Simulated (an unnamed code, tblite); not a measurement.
Two members of one family (Same ligands, another metal), computed with the unnamed code in the gas phase; def2 core potentials for Ag, Au, no spin–orbit coupling. The two geometries come from different levels. Binding counts from free atoms in the multiplicity of their measured ground term, without zero-point energy. Singlets are spin-restricted. Names give formal oxidation states. A dash marks a value that wasn't run or was left out as unsound. The structures are stationary points that may keep the symmetry of their start. Remarks come from the PBE and PBE0 runs and from stability tests at other levels; not every state was tested. A HOMO above zero means that the electron is unbound at that level and held by the basis, or that self-interaction error raises the level; the energy of removing that electron tells which.

First: Ag(CO)(vinyl) (singlet, charge 0, r2SCAN-D4/def2-SVP geometry).

```csv
atom,x (Å),y (Å),z (Å)
Ag1,-0.458,0.271,-1.033
C2,-0.506,0.712,-2.992
O3,-0.510,0.966,-4.098
C4,-0.383,-0.172,0.963
C5,0.734,-0.446,1.665
H6,-1.321,-0.197,1.542
H7,1.734,-0.456,1.213
H8,0.709,-0.678,2.741
```

```
               level  HOMO (eV)  LUMO (eV)  gap (eV)  vertical IE (eV)  vertical EA (eV)  binding per atom (eV)
     PBE-D4/def2-SVP      -5.44      -3.23      2.21                 –                 –                   4.41
   PBE-D4/def2-TZVPD      -5.57      -3.28      2.29                 –              0.40                   4.37
 r2SCAN-D4/def2-TZVP      -5.69      -3.10      2.59              8.45                 –                   4.23
r2SCAN-D4/def2-TZVPD      -5.71      -3.12      2.59                 –              0.43                   4.23
   PBE0-D4/def2-TZVP      -6.52      -2.32      4.20              8.45                 –                   4.20
```

Metal–donor distances: 2 × C 2.01 to 2.05 Å. Remarks: HOMO above zero (-1 doublet).

Second: Au(CO)(vinyl) (singlet, charge 0, B3LYP-D4/def2-SVP geometry).

```xyz
8

Au    0.5151    0.7227   -0.7311
C     1.1999    2.4269   -1.4974
O     1.5884    3.4020   -1.9270
C    -0.1816   -1.0210    0.0482
C    -0.8465   -1.1531    1.2085
H    -0.0017   -1.9411   -0.5257
H    -1.0805   -0.3038    1.8595
H    -1.1931   -2.1326    1.5650
```

**Question.** What does the change do? Estimate second minus first.

**Answer.** 
| level | Δ HOMO (eV) | Δ LUMO (eV) | Δ gap (eV) | Δ vertical IE (eV) | Δ vertical EA (eV) | Δ binding per atom (eV) |
| --- | --- | --- | --- | --- | --- | --- |
| PBE-D4/def2-SVP | -0.69 | 0.30 | 0.98 | – | – | 0.15 |
| PBE-D4/def2-TZVPD | -0.69 | 0.23 | 0.92 | – | -0.05 | 0.16 |
| r2SCAN-D4/def2-TZVP | -0.69 | 0.25 | 0.94 | 0.72 | – | 0.16 |
| r2SCAN-D4/def2-TZVPD | -0.70 | 0.22 | 0.92 | – | -0.06 | 0.16 |
| PBE0-D4/def2-TZVP | -0.67 | 0.21 | 0.87 | 0.73 | – | 0.16 |

Metal–donor distances: 2 × C 1.99 to 2.03 Å. The relaxed triplet lies at 2.16 eV (r2SCAN-D4/def2-TZVP) to 2.69 eV (RPA@PBE/def2-TZVP) from the singlet. Remarks: HOMO above zero (-1 doublet).

Timing: runs behind this (inputs of 8 atoms), on Arm Neoverse V1 or Arm Neoverse V2. For example: PBE-D4/def2-SVP single point in the unnamed code (2 runs), 0.7 to 0.9 s each on 4 threads; PBE-D4/def2-TZVP single point in the unnamed code (3 runs), 1.5 to 3.8 s each on 4 threads; PBE-D4/def2-TZVPD single point in the unnamed code (4 runs), 1.8 to 9 s each on 4 threads; r2SCAN-D4/def2-TZVP single point in the unnamed code (5 runs), 2.5 to 17 s each on 4 threads; B3LYP-D4/def2-SVP relaxation in the unnamed code, 23 s on 4 threads; r2SCAN-D4/def2-SVP relaxation in the unnamed code, 25 s on 4 threads. This isn't a like-for-like benchmark. The hosts were shared, and the unnamed code was a development build.
